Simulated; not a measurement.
Ra IV, configuration [Xe] 4f14 5d10 6s1.5 6p5 7p0.5 (fractional occupations, a model configuration).

Method: scalar-relativistic Kohn-Sham, exchange-only PBE, spin-polarised, spherical densities, finite nucleus; open shells are filled with parallel spins first (spin-orbit coupling, left out, can overturn this in heavy ions); Fermi nuclear charge, rms radius 5.7211 fm; computed with a radial shooting solver on a logarithmic mesh with Libxc functionals.

Energy parts (hartree):
total: -24955.0432
kinetic: 28824.4801
electron-nucleus: -62659.7237
Hartree: 9310.0787
exchange: -429.8783

Orbitals (lengths in bohr, moments of r in powers of bohr; r(max) is where P^2 peaks):
orbital	occ.	eigenvalue (hartree)	r(max)	<r^2>
1s up	1	-3827.412	0.008785	0.0002963
1s down	1	-3827.409	0.008785	0.0002963
2s up	1	-704.2995	0.05166	0.004453
2s down	1	-704.2983	0.05166	0.004453
2p up	3	-593.9310	0.04364	0.003896
2p down	3	-593.9294	0.04364	0.003896
3s up	1	-175.4552	0.1459	0.02853
3s down	1	-175.4537	0.1459	0.02853
3p up	3	-144.4319	0.1476	0.03012
3p down	3	-144.4303	0.1476	0.03012
3d up	5	-115.5774	0.1204	0.02502
3d down	5	-115.5759	0.1204	0.02502
4s up	1	-43.78313	0.3260	0.1334
4s down	1	-43.78064	0.3260	0.1334
4p up	3	-33.62704	0.3463	0.1543
4p down	3	-33.62433	0.3463	0.1543
4d up	5	-22.75506	0.3502	0.1700
4d down	5	-22.75201	0.3502	0.1700
4f up	7	-11.00352	0.3079	0.1772
4f down	7	-11.00027	0.3079	0.1771
5s up	1	-9.88551	0.6886	0.5982
5s down	1	-9.87890	0.6887	0.5979
5p up	3	-6.84959	0.7649	0.7645
5p down	3	-6.84217	0.7650	0.7630
5d up	5	-3.52317	0.8806	1.123
5d down	5	-3.50873	0.8799	1.114
6s up	1	-2.22693	1.505	2.983
6s down	0.5	-2.17489	1.499	2.976
6p up	3	-1.50623	1.785	4.351
6p down	2	-1.45228	1.785	4.393
6d up	0	-0.79068	2.448	8.827
6d down	0	-0.74920	2.477	8.979
7s up	0	-0.77066	3.351	14.06
7s down	0	-0.73747	3.358	13.91
7p up	0.5	-0.58586	4.079	20.64

The highest occupied level is 7p up at -15.942 eV. The configuration is held as typed, so some empty levels lie below it. The density falls to 0.001 e/bohr^3 at r = 4.20 bohr. The electron density at the nucleus is 4.848e+06 e/bohr^3 (large components only). The spin density at the nucleus is 425.8 e/bohr^3 (1s 0.2, 2s 0.8, 3s 0.5, 4s 0.1, 5s 0.6, 6s 423.5).

Timing: the run behind this needed 0.42 s of wall time on one thread (processor not recorded).
